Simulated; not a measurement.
Species: [Zr(F)2(OH)2] (charge 0, multiplicity 1).

Give a relaxed geometry from r2SCAN-D4/def2-SVP.

One answer among several that fit: the end point of this relaxation (other conformers can exist).
Z-matrix (Å, degrees):
```
Zr
O 1 1.9171
H 2 0.9585 1 174.13
O 1 1.9173 2 111.81 3 -1.88
H 4 0.9585 1 173.68 2 0.84
F 1 1.9185 2 109.03 3 118.74
F 1 1.9185 2 109.05 3 -122.57
```
